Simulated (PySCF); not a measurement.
Several orderings of computed values.

Species are written as SMILES; each is one conformer at its optimised geometry, gas phase, non-relativistic unless stated. Electronic properties by PySCF.

Dipoles, sizes and rotational constants follow the conformer. The torsions of the flexible species, by atom-mapped SMILES:
- `[NH:1][Si@H:2]1[CH:3]=[CH:4][C:5]([F:6])=[CH:7]1`: H–N1–Si2–C3 -83°
- `[CH2:1]=[CH:2][C:3]([CH3:4])[NH:5][SiH2:6][NH2:7]`: C1–C2–C3–C4 180°, C2–C3–N5–Si6 -174°, C3–N5–Si6–N7 -178°, H–N7–Si6–N5 -170°, H–N7–Si6–N5 56°
- `[CH2:1][C@H:2]([CH:3]=[CH2:4])[NH:5][SiH2:6][NH2:7]`: C1–C2–C3–C4 100°, C1–C2–N5–Si6 -59°, C2–N5–Si6–N7 -178°, H–N7–Si6–N5 -51°, H–N7–Si6–N5 176°
- `[CH3:1][CH2:2][CH2:3][Si+:4]([CH3:5])[CH3:6]`: C1–C2–C3–Si4 -57°, C2–C3–Si4–C5 -69°

The conformers of `[H]/[C]=C(\Cl)[C@H]1COCO1` [doublet state] aren't listed.

Question: Rank by isotropic g value, highest first (unrestricted B3LYP/pcH-1, mean-field spin–orbit at GFN2-xTB geometries).
A. `[H]/[C]=C(\Cl)[C@H]1COCO1` [radical]
B. `C1(F)=C[Si@H](C=C1)[NH]` [radical]
C. `C=C[C](C)N[SiH2]N` [radical]
D. `[CH2][C@H](C=C)N[SiH2]N` [radical]
E. `O=S1(=O)C=C[C](F)C1` [radical]
F. `C[C]1OC(=S)O[C@H]1F` [radical]

Answer: B (2.00550), F (2.00470), E (2.00297), C (2.00271), D (2.00260), A (2.00138).

Question: Rank by smallest rotational constant, lowest first (GFN2-xTB).
A. `CCC[Si+](C)C`
B. `CC#CC#CC(=O)[O-]`
C. `[NH][Si@H]1C=CC(F)=C1` [radical]
D. `C[C]1OC(=S)O[C@H]1F` [radical]
E. `[CH2][C@H](C=C)N[SiH2]N` [radical]

Answer: B (0.615 GHz), E (0.896 GHz), D (0.961 GHz), C (1.292 GHz), A (1.480 GHz).

Time and hardware: 8 timed runs behind this (inputs of 11 to 19 atoms) took 29 s to 2.3 min of wall time each (median 73 s), on one thread of various Arm Neoverse processors. The hosts were shared with other jobs.
